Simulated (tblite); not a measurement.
Start geometry of `C#C[SiH2]C[SiH2]C[SiH3]` from a force field or distance geometry (Å):
```
atom  x, y, z in Å
C1     4.5418   -0.0418    0.0096
C2     3.3348    0.1970    0.0193
Si3    1.5421    0.5076    0.0626
C4     0.6029   -0.8110   -0.8412
Si5   -0.9182   -1.3798    0.1390
C6    -1.6979    0.0214    1.0702
Si7   -2.6722    1.1887   -0.0001
H8     5.5816   -0.2223   -0.0094
H9     1.1662    0.5480    1.4935
H10    1.2751    1.7911   -0.5859
H11    0.3300   -0.5439   -1.8748
H12    1.2525   -1.7175   -0.8870
H13   -1.8795   -2.0950   -0.6963
H14   -0.3984   -2.3297    1.1261
H15   -2.3745   -0.3277    1.8861
H16   -0.9173    0.6653    1.5839
H17   -2.2011    1.1193   -1.4011
H18   -4.1094    0.8590    0.0820
H19   -2.4682    2.5806    0.4959
```

What comes out of this run: tblite 0.8.0, GFN2-xTB geometry optimisation, gas phase?

```
atom  x, y, z in Å
C1     4.3521    0.3595   -1.0023
C2     3.3370    0.2938   -0.3612
Si3    1.7638    0.1668    0.6113
C4     0.5800   -0.9801   -0.3352
Si5   -1.0334   -1.4158    0.5649
C6    -1.9897    0.1617    1.0186
Si7   -2.4332    1.3059   -0.4279
H8     5.2423    0.4217   -1.5610
H9     2.0980   -0.3922    1.9290
H10    1.2077    1.5201    0.7462
H11    0.3378   -0.5206   -1.2940
H12    1.1040   -1.9068   -0.5708
H13   -1.8679   -2.2707   -0.2938
H14   -0.7229   -2.1654    1.7941
H15   -2.9093   -0.1320    1.5253
H16   -1.4129    0.7285    1.7502
H17   -1.2184    1.8413   -1.0484
H18   -3.2015    0.5650   -1.4319
H19   -3.2434    2.4284    0.0591
```

The energy falls by 40.1 kJ/mol over 198 L-BFGS steps, the largest force on an atom goes from 3.58 to 0.007 eV/Å, and the atoms move by 0.944 Å rms after alignment. The bond that changes most is Si3–C4 (SiH2 silicon to sp3 carbon bound to silicon), which lengthens by 0.047 Å. Bonds longer at the end by more than 0.005 Å: 7 of 18; shorter: 9. Among the angles that change most is Si3–C4–H11, from 114.2° to 108.8°. Among the dihedrals that turn most is Si5–C6–Si7–H18, from 99° to 56°. Rotational constants go from 2979, 613.8, 550.7 to 2394, 617.5, 542.9 MHz. The orientation of the end geometry is arbitrary; only internal coordinates are fixed.

The run took 1.8 s on Arm Neoverse V1, one thread, shared host with 32 logical CPUs at a one-minute load of 10.

Its GFN2-xTB frequencies are all real (lowest 24 cm⁻¹). The numbers are those of one conformer. 3 starts were optimised and ended at 0.00, 0.74 and 1.31 kcal/mol (GFN2-xTB); the lowest of these is shown.

These are computed values.
